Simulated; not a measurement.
All-electron atom: Pr4+ in [Xe] 5d(3/2: 1, 5/2: 0) (not the ground configuration).

Calculated with a radial shooting solver on a logarithmic mesh with Libxc functionals: Dirac Kohn-Sham, relativistic LDA (MacDonald-Vosko exchange, VWN5 correlation), spin-unpolarised, spherical densities, finite nucleus; Fermi nuclear charge, rms radius 4.8919 fm.

Energy parts (eV):
total: -250819.82
kinetic: 268932.01
electron-nucleus: -608619.35
Hartree: 94113.10
exchange-correlation: -5245.58

Orbitals (lengths in bohr, moments of r in powers of bohr; r(90%) holds 90 % of the orbital's charge):
| orbital | occ. | eigenvalue (eV) | <r> | <r^2> | <r^4> | r(90%) | small-component weight |
|---|---|---|---|---|---|---|---|
| 1s1/2 | 2 | -41574.16 | 0.02419 | 0.0007958 | 1.670e-06 | 0.0436 | 4.74e-02 |
| 2s1/2 | 2 | -6746.676 | 0.1029 | 0.01256 | 0.0002726 | 0.160 | 1.03e-02 |
| 2p1/2 | 2 | -6387.406 | 0.08629 | 0.009181 | 0.0001705 | 0.142 | 1.04e-02 |
| 2p3/2 | 4 | -5910.436 | 0.09257 | 0.01043 | 0.0002140 | 0.150 | 9.75e-03 |
| 3s1/2 | 2 | -1507.491 | 0.2730 | 0.08527 | 0.01101 | 0.401 | 3.19e-03 |
| 3p1/2 | 2 | -1353.210 | 0.2625 | 0.08007 | 0.01018 | 0.394 | 3.13e-03 |
| 3p3/2 | 4 | -1258.739 | 0.2747 | 0.08750 | 0.01208 | 0.411 | 2.95e-03 |
| 3d3/2 | 4 | -987.0227 | 0.2457 | 0.07121 | 0.009127 | 0.385 | 2.84e-03 |
| 3d5/2 | 6 | -966.5797 | 0.2495 | 0.07331 | 0.009627 | 0.390 | 2.79e-03 |
| 4s1/2 | 2 | -348.0333 | 0.6191 | 0.4324 | 0.2711 | 0.889 | 1.01e-03 |
| 4p1/2 | 2 | -289.7954 | 0.6346 | 0.4579 | 0.3120 | 0.922 | 9.47e-04 |
| 4p3/2 | 4 | -268.7516 | 0.6614 | 0.4970 | 0.3672 | 0.960 | 8.88e-04 |
| 4d3/2 | 4 | -172.1790 | 0.7051 | 0.5752 | 0.5294 | 1.06 | 7.48e-04 |
| 4d5/2 | 6 | -168.3765 | 0.7142 | 0.5900 | 0.5569 | 1.07 | 7.32e-04 |
| 5s1/2 | 2 | -84.9038 | 1.402 | 2.198 | 6.908 | 2.00 | 2.58e-04 |
| 5p1/2 | 2 | -67.2990 | 1.528 | 2.625 | 10.04 | 2.20 | 2.18e-04 |
| 5p3/2 | 4 | -63.5186 | 1.592 | 2.847 | 11.79 | 2.29 | 2.03e-04 |
| 5d3/2 | 1 | -38.3356 | 1.998 | 4.523 | 30.98 | 2.92 | 1.31e-04 |
| 5d5/2 | 0 | -37.8444 | 2.021 | 4.626 | 32.37 | 2.96 | 1.28e-04 |

The highest occupied level is 5d3/2 at -38.336 eV. Summed over all electrons, <r^2> = 36.66 bohr^2, which gives a Langevin (diamagnetic) susceptibility term of -29 x 10^-6 cm^3/mol. The electron density at the nucleus is 4.118e+05 e/bohr^3. The density falls to 0.001 e/bohr^3 at r = 3.41 bohr.

The calculation behind this took 0.15 s of wall time on one thread (processor not recorded).
